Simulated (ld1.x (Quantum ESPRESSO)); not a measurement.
Plane-wave convergence, ultrasoft potential for Pb

```json
{
 "Element": "lead (Pb)",
 "Generator": "ld1.x (Quantum ESPRESSO) 7.5",
 "Type": "ultrasoft",
 "Functional": "PBE",
 "Relativity": "scalar-relativistic",
 "Frozen core": "[Xe] 4f14 5d10",
 "Valence charge": "4",
 "Reference configuration": "6s2 6p2",
 "Partial waves": "6s (bound): rcut 1.90, rcutus 2.10 bohr; 6s channel at 2.35 Ry: rcut 1.90, rcutus 2.10 bohr; 6p (bound): rcut 1.65, rcutus 2.05 bohr; 6p channel at 0.35 Ry: rcut 1.65, rcutus 2.05 bohr",
 "Local potential": "all-electron potential smoothed inside 1.75 bohr (lloc = -1)",
 "Core correction": "Bessel-smoothed model core inside 2.05 bohr",
 "Augmentation charge": "PSQ, inside the norm-conserving radii"
}
```

The pseudo-atom Hamiltonian at the reference potential is diagonalised in spherical Bessel functions j_l(qr) that vanish at 20 bohr, with q² up to the cutoff. All-electron valence levels (Ry): 6s -0.8849, 6p -0.2571.

**Question.** How do the lowest levels (Ry) of each channel move with the cutoff, and are there ghosts?

**Answer.**

```
cutoff (Ry)     s #1     s #2     s #3     p #1     p #2     d #1    f #1    f #2  Σ f·Δε (mRy)
          8  -0.8847  -0.0419   0.0677  -0.2630   0.0207  -0.1010  0.1025  0.2209          13.1
         10  -0.8855  -0.0420   0.0676  -0.2638   0.0205  -0.1821  0.1025  0.2208          13.1
         12  -0.8856  -0.0421   0.0675  -0.6789  -0.2525  -0.2650  0.1025  0.2208          10.5
         15  -0.8856  -0.0421   0.0675  -2.3038  -0.2574  -0.3397  0.1025  0.2208           0.8
         18  -0.8857  -0.0422   0.0673  -2.8886  -0.2574  -0.4251  0.1025  0.2208           0.6
         21  -0.8859  -0.6231  -0.0421  -3.2198  -0.2575  -0.4631  0.1025  0.2208           0.4
        400  -1.7912  -0.8858  -0.0421  -3.5741  -0.2576  -0.5223  0.1025  0.2208           0.0
```

Result: ghost states, extra bound levels that the all-electron valence spectrum of the same l lacks: p at -48.6 eV, s at -24.4 eV, d at -7.1 eV (a true bound ghost makes a file unfit for plane-wave use); 10 mRy is reached at 15 Ry and 1 mRy at 15 Ry.

Test run stopped at test 4 of 7 (negative rho).

Timing: the run behind this took 1.4 s (wall time) on one thread (processor not recorded).
